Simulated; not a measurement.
Reaction (formal exchange of groups at a C–C bond): `CC(=N)C=S` + `[OH][GaH2]` → `[OH][GaH][CH]=S` + `CC=N`

Gas-phase electronic energies from the program, PBE0-D4/def2-TZVP geometries. CCSD(T)/CBS adds triple-zeta CCSD(T) − MP2 to the extrapolated MP2 energy (def2 sets, frozen cores). DFT in def2-TZVPP. B3LYP here is the variant with VWN-RPA as its local correlation; programs differ in this. For Ga outer-core shells are correlated without core-valence functions, which leaves a few kJ/mol of doubt a bond. Scalar relativity is left out up to krypton. One conformer a species, not always the lowest.

```
             level  ΔE (kcal/mol)  difference from CCSD(T)/CBS
         revPBE-D4            3.2                          3.4
           PBE0-D4            2.0                          2.2
           ωB97X-V            1.2                          1.4
            r2SCAN            2.5                          2.7
             B3LYP            0.3                          0.5
RPA@PBE/def2-TZVPP            0.0                          0.2
    MP2/def2-TZVPP            1.5                          1.7
   CCSD/def2-TZVPP           -0.6                         -0.4
CCSD(T)/def2-TZVPP            0.3                          0.5
    CCSD/CBS(def2)           -1.2                         -1.0
       CCSD(T)/CBS           -0.2                            0
```

Largest T1 diagnostic among the species: 0.016.

In def2-TZVPP, CCSD(T) changes the Hartree–Fock value by +2.4 kcal/mol (the triples alone add +0.9 kcal/mol) and MP2 changes it by +3.5 kcal/mol. Leaving LDA and LC-ωPBE aside and taking each functional with its dispersion term where it has one, the values, not all of them listed here, spread over 4.2 kcal/mol, from BHLYP-D4 to B97M-V. LDA lies +3.7 kcal/mol from PBE without D4. The D4 term adds +0.9 kcal/mol with B3LYP and +0.5 kcal/mol with PBE0; it sums over pairs of atoms, weighted by their polarisabilities, and B3LYP, whose exchange is more repulsive, gets the larger term.

CCSD(T)/CBS has its own doubt, a few kJ/mol and more with outer-core shells, so smaller differences from it don't rank the levels.

Wall-clock times of runs on species here (5 to 10 atoms): revPBE-D4/def2-TZVPP single point (4 runs), 0.85 to 2.8 s each; LC-wPBE/def2-TZVPP single point (3 runs), 1.6 to 3.3 s each; PBE0-D4/def2-TZVPP single point (4 runs), 1.1 to 3.7 s each; wB97X-V/def2-TZVPP single point (4 runs), 2.8 to 9 s each; PBE0-D4/def2-TZVP relaxation (4 runs), 13 to 59 s each; PBE0-D4/def2-TZVP vibrational analysis (4 runs), 29 s to 1.7 min each. They ran on 2 to 4 threads of AMD EPYC 7B13 or Intel Xeon Platinum 8488C (where recorded). Some hosts were shared with other jobs. The program was a development build.
